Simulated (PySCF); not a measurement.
PhOCH2F, C7H7FO.
Z-matrix (Å and degrees, PBE0-D3(BJ)/def2-TZVP geometry), rows numbered from 1:
```
F 
C   1  1.3768
O   2  1.3723  1  111.33
C   3  1.3704  2  118.25  1   -78.96
C   4  1.3883  3  123.61  2    19.00
C   5  1.3887  4  119.10  3  -179.64
C   6  1.3848  5  120.86  4    -0.70
C   7  1.3888  6  119.38  5    -0.09
C   8  1.3832  7  120.45  6     0.55
H   2  1.0953  1  107.25  3  -122.36
H   2  1.0903  1  107.63  3   116.88
H   5  1.0819  4  120.78  3     2.38
H   6  1.0839  5  119.05  4  -179.90
H   7  1.0831  6  120.29  5  -179.62
H   8  1.0838  7  120.13  6  -179.79
H   9  1.0832  4  118.81  3     0.28
```

Level of theory: PBE0-D3(BJ)/def2-TZVP geometry optimisation, gas phase (PySCF 2.14.0).

Masses are those of the commonest isotopes; rigid-rotor values at the optimised geometry. The values belong to one conformer with, in the numbering `[F:1][CH2:2][O:3][c:4]1[cH:5][cH:6][cH:7][cH:8][cH:9]1`, F1–C2–O3–C4 -79°, C2–O3–C4–C5 19°.

(1) Give the principal moments of inertia and the rotational constants in GHz.

(2) What kind of rotor is it?

(3) What does the inertial defect say?

(4) Which types of transition are allowed, and where do some lines up to J = 4 fall?

(5) Estimate the classical rotational partition function at 10 K, 25 K and 500 K.

Answers

(1) Ia = 122.18, Ib = 471.55, Ic = 574.47 u·Å²; 505379 MHz·u·Å²/I gives 4136, 1072 and 879.7 MHz, that is A = 4.1364, B = 1.0717, C = 0.8797 GHz.

(2) An asymmetric top: κ = (2 × 1072 − 4136 − 879.7)/(4136 − 879.7) = -0.88.

(3) Not planar: Δ = Ic − Ia − Ib = -19.26 u·Å². For a rigid frame Δ = −2 Σ m c², so Σ m c² = 9.63 u·Å² lies off the ab plane: 2.59 from hydrogen and 7.05 from heavier atoms. The atom farthest from that plane is 1.40 Å away.

(4) The dipole components are |μa| = 0.49 D, |μb| = 0.16 D, |μc| = 1.43 D. The squared components, which scale the intensities, stand as 0.12 : 0.01 : 1.00 (a : b : c). Some lines, for components of 0.1 D or more:

```tsv
type	branch	J(Ka,Kc)	MHz	lower level (cm⁻¹)
a	Q	2(1,1) ← 2(1,2)	576	0.291
c	Q	4(1,4) ← 4(0,4)	2309	0.647
b	R	3(0,3) ← 2(1,2)	2938	0.291
a	R	2(1,2) ← 1(1,1)	3711	0.167
a	R	2(0,2) ← 1(0,1)	3894	0.065
a	R	2(1,1) ← 1(1,0)	4095	0.174
b	R	4(0,4) ← 3(1,3)	5097	0.477
a	R	3(2,1) ← 2(2,0)	5889	0.617
a	R	3(1,2) ← 2(1,1)	6137	0.310
a	R	4(3,2) ← 3(3,1)	7823	1.340
b	Q	4(2,3) ← 4(1,4)	10457	0.724
b	R	2(2,1) ← 1(1,0)	13289	0.174
b	R	4(2,3) ← 3(1,2)	16711	0.515
c	R	4(4,0) ← 3(3,0)	29932	1.340
c	R	4(4,1) ← 3(3,1)	29932	1.340
```

(5) Point group C1, symmetry number σ = 1; q = (√π/σ)·√((kT/h)³/(ABC)), k/h = 20836.6 MHz/K: 2700 at 10 K, 10700 at 25 K, 954000 at 500 K.

No PBE0-D3(BJ)/def2-TZVP frequencies stand behind this structure, so it isn't proved a minimum. These are rigid-rotor constants of the computed structure; measured ground-state constants (B0) also hold zero-point vibration.

Timing: the PBE0-D3(BJ)/def2-TZVP geometry optimisation behind this (16 atoms in its input) took 13 min of wall time on 2 threads of Intel Xeon at 2.5 GHz, with a peak memory of 2 GiB. The host was shared with other jobs, which can slow a run.
